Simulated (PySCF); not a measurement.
NICS in isomers of C8H11P.

Probes without a nucleus sit at each ring's centroid and 1 Å off its mean plane on both sides; NICS is minus the shielding there, NICSzz its component along the normal. Level: GIAO PBE0/pcSseg-1 (PySCF, non-relativistic, gas phase) on the GFN2-xTB geometries, one conformer each. Atom numbers follow the mapped SMILES.

Problem. Order these rings by mean NICS(1)zz, lowest (most negative) first (ppm).
A. ring C3–C4–C5–C6–C7–C8 in `[CH3:1][PH:2][c:3]1[cH:4][cH:5][cH:6][cH:7][c:8]1[CH3:9]`
B. ring C1–C2–P3–C7–C8–C9 in `[CH:1]1=[CH:2][P:3]([CH:4]2[CH2:5][CH2:6]2)[CH:7]=[CH:8][CH2:9]1`
C. ring C3–C4–P5–C6–C8 in `[CH2:1]=[CH:2][c:3]1[cH:4][pH:5][c:6]([CH3:7])[c:8]1[CH3:9]`
D. ring P3–C4–C5–C6–C8–C9 in `[CH2:1]=[CH:2][P:3]1[CH:4]=[CH:5][CH:6]([CH3:7])[CH:8]=[CH:9]1`
E. ring C4–C5–C6–C7–C8–P9 in `[CH3:1][CH:2]([CH3:3])[c:4]1[cH:5][cH:6][cH:7][cH:8][p:9]1`

Solution. A (-27.4), E (-25.9), C (-10.3), D (-5.3), B (-2.6).

```
           SMILES                                                           ring  NICS(0)  NICS(1)  NICS(1)zz  HOMA  rms pucker (Å)  ring atoms with four or more neighbours
      CPc1ccccc1C               6-membered carbocycle; formal bonds all aromatic     -8.3    -11.1      -27.4  0.99            0.00                                        0
    CC(C)c1ccccp1              6-membered ring with P; formal bonds all aromatic     -7.3    -10.5      -25.9  0.92            0.00                                        0
C=Cc1c[pH]c(C)c1C  5-membered ring with P; bonds drawn aromatic by RDKit's count     -4.0     -5.9      -10.3  0.08            0.04                                        0
 C=CP1C=CC(C)C=C1        6-membered ring with P; formal bonds 2 double, 4 single     -2.7     -3.8       -5.3     –            0.24                                        1
C1=CP(C2CC2)C=CC1        6-membered ring with P; formal bonds 2 double, 4 single     -2.1     -3.5       -2.6     –            0.23                                        1
```

NICS(0) gives the same order. The isotropic NICS(1) gives the same order. HOMA uses Krygowski's 1993 parameters; it is left out where a ring has a four-coordinate atom, a triple bond, no multiple bond or a kind of bond without parameters. NICS(1) and NICS(1)zz are means over the two faces.

Time and hardware: 5 timed runs behind this (PBE0/pcSseg-1 NMR shielding; inputs of 20 atoms) took 29 to 63 s of wall time each (median 41 s), on one thread of various Arm Neoverse and Intel Xeon processors. The hosts were shared with other jobs, which can slow a run.
